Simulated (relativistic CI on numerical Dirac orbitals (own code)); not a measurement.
# Forbidden lines of Mc79+

These numbers are calculated, not measured: Dirac-Coulomb-Breit CI, separate exchange-only KLI orbitals for each configuration, QED by a radiative potential, unscaled Slater integrals (own radial code, finite nucleus).

Configurations in the expansion (outside the closed core [Ar] 3d10): 4s²4p⁶, 4s²4p⁵4d, 4s²4p⁵4f, 4s4p⁶4d, 4s4p⁶4f, 4s²4p⁵5s, 4s²4p⁵5p, 4p⁶4d4f, 4s²4p⁵5d, 4s4p⁶5s, 4s²4p⁵5f, 4s²4p⁵5g, 4s4p⁶5p, 4s²4p⁵6s, 4p⁶4f5s, 4s4p⁶5d, 4s²4p⁵6p, 4s4p⁶5f, 4s²4p⁵6d, 4s4p⁶5g, 4s²4p⁵6f, 4p⁶4d², 4p⁵4d³, 4p⁵4d²4f, 4p⁵4d²5s, 4p⁵4d²5p, 4p⁶4f², 4p⁵4d4f², 4p⁵4f³, 4p⁵4f²5s, 4p⁵4f²5p, 4p⁶4d5s, 4p⁵4d4f5s, 4p⁵4d5s², 4p⁵4d5s5p. Double excitations out of closed p, d and f shells are left out; levels of such configurations are missing from the list, as are those of other unlisted configurations, and high levels can miss mixing partners. These lack a partner that the ground configuration has and come out too high: 4s²4p⁵5d, 4s²4p⁵5f, 4s²4p⁵5g, 4s²4p⁵6s, 4s²4p⁵6p.

```tsv
λ vac (nm)	Lower	Upper	Type	A (s⁻¹)	E lower (10³ cm⁻¹)	E upper (10³ cm⁻¹)
0.66408	4s4p⁶4d ³D1 [22]	4p⁶4d² ³P1 [79]	E2	3.90e+10	13385.4	28443.8
0.66525	4s4p⁶4d ³D1 [22]	4p⁶4d² ³P2 [77]	E2	2.90e+10	13385.4	28417.4
0.66589	4s4p⁶4d ³D3 [24]	4p⁶4d² ³F4 [86]	E2	5.47e+10	14886.1	29903.7
0.66679	4s4p⁶4d ³D2 [23]	4p⁶4d² ¹G4 [78]	E2	3.77e+10	13443.6	28440.7
0.66733	4s4p⁶4f ¹F°3 [37]	4p⁶4d4f ³D°3 [185]	E2	3.03e+10	18399.0	33384.1
0.66800	4s4p⁶4d ³D1 [22]	4p⁶4d² ³F3 [76]	E2	1.69e+10	13385.4	28355.5
0.66891	4s4p⁶4d ¹D2 [25]	4p⁶4d² ¹D2 [87]	E2	6.75e+10	15009.0	29958.7
0.67061	4s4p⁶4d ³D2 [23]	4p⁶4d² ³F3 [76]	E2	2.70e+10	13443.6	28355.5
0.67121	4s4p⁶4f ¹F°3 [37]	4p⁶4d4f ¹D°2 [179]	E2	3.40e+10	18399.0	33297.5
0.67138	4s4p⁶4d ¹D2 [25]	4p⁶4d² ³F4 [86]	E2	2.81e+10	15009.0	29903.7
0.67166	4s4p⁶4f ³F°4 [36]	4p⁶4d4f ³H°6 [178]	E2	4.09e+10	18336.2	33224.6
0.67197	4s4p⁶4f ³F°4 [36]	4p⁶4d4f ³F°4 [177]	E2	1.83e+10	18336.2	33217.8
0.67482	4s4p⁶4f ¹F°3 [37]	4p⁶4d4f ³F°4 [177]	E2	2.13e+10	18399.0	33217.8
0.72162	4s²4p⁵4d ³P°1 [3]	4s²4p⁵5s ³P°2 [30]	E2	1.19e+10	2552.7	16410.4
0.72238	4s²4p⁵4d ³F°3 [4]	4s²4p⁵5s ³P°2 [30]	E2	1.18e+10	2567.4	16410.4
0.72365	4s²4p⁵4d ³D°2 [5]	4s²4p⁵5s ³P°2 [30]	E2	1.45e+10	2591.6	16410.4
0.74451	4s4p⁶4d ¹D2 [25]	4p⁶4d² ¹G4 [78]	E2	1.60e+10	15009.0	28440.7
0.74557	4s4p⁶4d ³D2 [23]	4p⁶4d² ³F2 [70]	E2	3.24e+10	13443.6	26856.1
0.80776	4s²4p⁵4d ³F°4 [6]	4s²4p⁵5s ³P°2 [30]	E2	2.75e+10	4030.5	16410.4
0.81549	4s²4p⁵4d ³D°3 [8]	4s²4p⁵5s ³P°2 [30]	E2	1.19e+10	4147.9	16410.4
```

Terms are leading LS components. Brackets give the number of a level in order of energy, since labels repeat. The list gives strong lines, with weight on those to low levels, among the lowest 400 of 2891 levels, so that lines to higher ones, which can be the strongest, are missing. Levels whose partners in the same complex of configurations lie outside the list can be far off, and so can their lines. Rates are taken at the computed energies, electric ones in the length gauge.

At this charge energies of transitions that change n are usually good to better than 1 %, and those within a shell (Δn = 0) to a few per cent.

LS names give the leading component of a level, which can be under half, so a name can repeat, a term be missing and a line seem to break the LS rules.

Run time: the run behind this took 5 s (wall time) on one thread of Intel Xeon 6975P-C (Granite Rapids). The host was shared, so the time is rough.
